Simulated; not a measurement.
The numbers below are computed, except where a source is named.
Am+, configuration [Rn] 5f7 7s1.

Level of theory: Dirac Kohn-Sham, AM05, spin-unpolarised, spherical densities, finite nucleus; open shells fill j = l - 1/2 first; Fermi nuclear charge, rms radius 5.9048 fm (a radial shooting solver on a logarithmic mesh with Libxc functionals).

Energy parts (eV):
| part | energy |
|---|---|
| total | -829447.96 |
| kinetic | 1032141.20 |
| electron-nucleus | -2155901.23 |
| Hartree | 307745.10 |
| exchange-correlation | -13433.04 |

Orbitals (lengths in bohr, moments of r in powers of bohr; r(max) is where P^2 peaks):
orbital  occ.  eigenvalue (eV)    r(max)
1s1/2       2        -124997.8  0.007669
2s1/2       2        -23639.95   0.04625
2p1/2       2        -22853.69   0.03267
2p3/2       4        -18364.85   0.04200
3s1/2       2        -6031.889    0.1307
3p1/2       2        -5666.532    0.1207
3p3/2       4        -4623.676    0.1392
3d3/2       4        -4039.193    0.1067
3d5/2       6        -3831.248    0.1115
4s1/2       2        -1567.609    0.2904
4p1/2       2        -1400.069    0.2858
4p3/2       4        -1123.538    0.3214
4d3/2       4        -855.3883    0.3085
4d5/2       6        -805.0363    0.3186
4f5/2       6        -451.7241    0.2686
4f7/2       8        -438.2376    0.2729
5s1/2       2        -356.1821    0.5979
5p1/2       2        -289.1861    0.6127
5p3/2       4        -220.9015    0.6855
5d3/2       4        -122.3438    0.7347
5d5/2       6        -112.1917    0.7584
6s1/2       2         -56.5703     1.269
6p1/2       2         -37.1753     1.382
6p3/2       4         -26.5618     1.592
5f5/2       6          -9.0583    0.9516
7s1/2       1          -8.9565     3.259
5f7/2       1          -7.9091    0.9720

The highest occupied level is 5f7/2 at -7.909 eV. Summed over all electrons, <r^2> = 72.75 bohr^2, which gives a Langevin (diamagnetic) susceptibility term of -57.6 x 10^-6 cm^3/mol. The density falls to 0.001 e/bohr^3 at r = 4.54 bohr. For comparison, the ionisation energy in NIST's Atomic Spectra Database is 11.7 eV (semi-empirical). In exact Kohn-Sham theory the highest level is minus the ionisation energy, but local and semilocal functionals leave it too shallow, through self-interaction and a potential that decays too fast; potentials with the right tail come closer.

Beside tabulated values, note that spin-unpolarised runs miss the spin-polarisation part of the exchange energy of open shells.

Time and hardware: the calculation behind this took 0.27 s of wall time on one thread (processor not recorded).
